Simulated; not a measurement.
Input (CCSD(T)/aug-cc-pVDZ):

Input:
```yaml
crystal:
  periodic: [false, false, false]
  atoms:
    - {symbol: C, position_ang: [1.59951538, 0.15149275, -0.15366794]}
    - {symbol: C, position_ang: [0.25502399, 0.08284761, 0.01213456]}
    - {symbol: C, position_ang: [-0.90220123, 0.56822586, 0.49468196]}
    - {symbol: C, position_ang: [-0.99828104, -0.69723888, -0.28027633]}
    - {symbol: H, position_ang: [2.13384734, -0.60624271, -0.70954776]}
    - {symbol: H, position_ang: [2.16889767, 0.96951352, 0.26855711]}
    - {symbol: H, position_ang: [-1.43781327, 1.31903454, 1.04643692]}
    - {symbol: H, position_ang: [-1.17571018, -1.63546410, 0.24500137]}
    - {symbol: H, position_ang: [-1.41356413, -0.67880528, -1.28768116]}
basis:
  gaussian:
    orbitals: aug-cc-pVDZ
magnetization: {spin_polarized: true, initial_magnetization: 1}
correlation: {method: ccsd_t, electrons: outside_noble_gas}
output: {forces: true}
```

Output:

```
Functional definition: HF
integrals: 0.55 GiB planned
1375 factors; integrals over basis functions are off by at most 5.4e-4 eV
mean field: 0.67 GiB planned
mean field evaluation 1: about -4194.3823 eV, gradient 2.3e1 eV
mean field evaluation 2: about -4194.3857 eV, gradient 2.3e1 eV
mean field evaluation 4: about -4197.9229 eV, gradient 3.5e0 eV
mean field evaluation 8: about -4198.1701 eV, gradient 3.5e-1 eV
mean field evaluation 16: about -4197.9189 eV, gradient 3.5e0 eV
mean field -4198.17471962 eV, -154.2800753210 hartree, gradient 2.4e-6 eV, S^2 0.939447; 0 other end points of the search recorded, 0 dependent functions left out
4 core orbitals not correlated
reference -4198.17471962 eV, -154.2800753210 hartree; 11, 10 occupied and 122, 123 virtual orbitals, 1375 factors
densities: 4.05 GiB planned
second order -13.95036296 eV of doubles, -0.00000000 eV of singles
coupled cluster: 2.27 GiB planned
cycle   1  -14.66360518 eV  change   -7.1e-1 eV  update   9.8e-2
cycle   2  -15.15495723 eV  change   -4.9e-1 eV  update   4.0e-2
cycle   3  -15.29682201 eV  change   -1.4e-1 eV  update   2.5e-2
cycle   4  -15.30898031 eV  change   -1.2e-2 eV  update   1.2e-2
cycle   5  -15.31016746 eV  change   -1.2e-3 eV  update   3.7e-3
cycle   6  -15.31114574 eV  change   -9.8e-4 eV  update   1.3e-3
cycle   7  -15.31124361 eV  change   -9.8e-5 eV  update   4.4e-4
cycle   8  -15.31134069 eV  change   -9.7e-5 eV  update   1.9e-4
cycle   9  -15.31134630 eV  change   -5.6e-6 eV  update   1.0e-4
cycle  10  -15.31132308 eV  change    2.3e-5 eV  update   6.4e-5
cycle  11  -15.31135429 eV  change   -3.1e-5 eV  update   3.8e-5
cycle  12  -15.31135194 eV  change    2.4e-6 eV  update   1.9e-5
cycle  13  -15.31135409 eV  change   -2.2e-6 eV  update   6.3e-6
cycle  14  -15.31135140 eV  change    2.7e-6 eV  update   2.3e-6
cycle  15  -15.31134889 eV  change    2.5e-6 eV  update   9.9e-7
coupled cluster: 2.29 GiB planned
perturbative correction -0.61496654 eV, -0.0225996034 hartree
the calculation of the forces begins
Total energy: -4214.10103505 eV, -154.8653566178 hartree
Atom 0 at     1.599515     0.151493    -0.153668 Å, force     0.945258     0.046729    -0.117526 eV/Å
Atom 1 at     0.255024     0.082848     0.012135 Å, force     0.257671    -0.277061    -0.212921 eV/Å
Atom 2 at    -0.902201     0.568226     0.494682 Å, force    -0.883048     0.831407     0.655980 eV/Å
Atom 3 at    -0.998281    -0.697239    -0.280276 Å, force    -0.344636    -0.667376    -0.363075 eV/Å
Atom 4 at     2.133847    -0.606243    -0.709548 Å, force     0.256167    -0.358019    -0.263220 eV/Å
Atom 5 at     2.168898     0.969514     0.268557 Å, force     0.261370     0.385521     0.200070 eV/Å
Atom 6 at    -1.437813     1.319035     1.046437 Å, force    -0.275887     0.376742     0.277967 eV/Å
Atom 7 at    -1.175710    -1.635464     0.245001 Å, force    -0.057890    -0.372317     0.237144 eV/Å
Atom 8 at    -1.413564    -0.678805    -1.287681 Å, force    -0.159005     0.034372    -0.414420 eV/Å
Dipole moment:    -0.016692     0.041299     0.028368 e Å
```

It need not be the lowest isomer of its formula.

The determinant is spin-contaminated: <S^2> is 0.94 against 0.75 for a pure state.
